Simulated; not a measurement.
CH3B, SMILES `B[CH]` (charge 0, multiplicity 3).

Z-matrix (Å, degrees):
```
B
C 1 1.4964
H 2 1.0822 1 144.83
H 1 1.1964 2 120.80 3 -179.98
H 1 1.2017 4 119.30 2 -180.00
```
Charge 0, spin multiplicity 3.

Frozen-core energies in cc-pVDZ from the program at a geometry from PBE0-D3(BJ)/def2-TZVP; the HF reference has <S^2> = 2.02 and the T1 diagnostic is 0.017.

```tsv
level	energy (Ha)
HF	-64.19745
MP2	-64.36503
CCSD	-64.40055
CCSD(T)	-64.40501
```

**Question.** Estimate the energies of CCSDT and CCSDT(Q), and give each level's difference from CCSDT(Q).

**Answer.** 
```csv
level,energy (Ha),difference from CCSDT(Q) (mHa)
MP2,-64.36503,41.07
CCSD,-64.40055,5.55
CCSD(T),-64.40501,1.09
CCSDT,-64.40591,0.19
CCSDT(Q),-64.40610,0.00
```
